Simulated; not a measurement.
`C[C@H]1[SiH2][Si@@H]1F` + `[F][GeH]([F])[GeH3]` → `CC1[SiH2][SiH2]1` + `[F][Ge]([F])([F])[GeH3]`  (redistribution)

Program: an electronic-structure code. Geometries: PBE0-D4/def2-TZVP. ΔE: electronic, gas phase. CBS: MP2 limit from def2 TZ/QZ plus the TZ coupled-cluster correction, frozen cores. DFT in def2-TZVPP. For Ge outer-core shells are correlated without core-valence functions, which leaves a few kJ/mol of doubt a bond. Scalar relativity is left out up to krypton.

```csv
species,r2SCAN-D4 energy (Eh)
`C[C@H]1[SiH2][Si@@H]1F`,-759.22393
`[F][GeH]([F])[GeH3]`,-4356.17133
`CC1[SiH2][SiH2]1`,-659.90870
`[F][Ge]([F])([F])[GeH3]`,-4455.47242
```

Work out ΔE.

ΔE = (-659.90870) + (-4455.47242) − (-759.22393) − (-4356.17133) = 0.01414 Eh = +37.1 kJ/mol. CCSD(T)/CBS gives +40.7 kJ/mol.

Largest T1 diagnostic among the species: 0.013.

In def2-TZVPP, CCSD(T) changes the Hartree–Fock value by −7.3 kJ/mol (the triples alone add −2.1 kJ/mol) and MP2 changes it by −7.0 kJ/mol.

Wall times of runs on species here: CCSD(T)/def2-TZVPP single point (4 runs), 14 s to 4.4 min each. They ran on 2 to 4 threads of various AMD EPYC and Arm Neoverse processors, plus one NVIDIA H100 GPU for one of the runs. Shared hosts and GPUs; development build.
